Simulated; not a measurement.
Results of a calculation; reference values are marked as such.
Question: Successive ionisation energies (eV) of one element, from differences of total energies of ions in their ground configurations, starting at charge 70: 8643.2, 8825.8, 9009.5, 9194.5, 9380.5, 9567.7, 10545.0. Level of theory: scalar-relativistic Kohn-Sham, SCAN, spin-unpolarised, spherical densities, finite nucleus; meta-GGA in the generalised Kohn-Sham scheme; Fermi nuclear charge, rms radius 5.8948 fm (a radial shooting solver on a logarithmic mesh with Libxc functionals). Which element is it?

Answer: Plutonium (Z = 94). The first species listed is Pu70+ in [Ar] 3d6, the last Pu76+ in [Ar].

Time and hardware: 8 timed runs behind this took 0.07 to 3.4 s of wall time each (median 0.07 s), on one thread (processor not recorded).
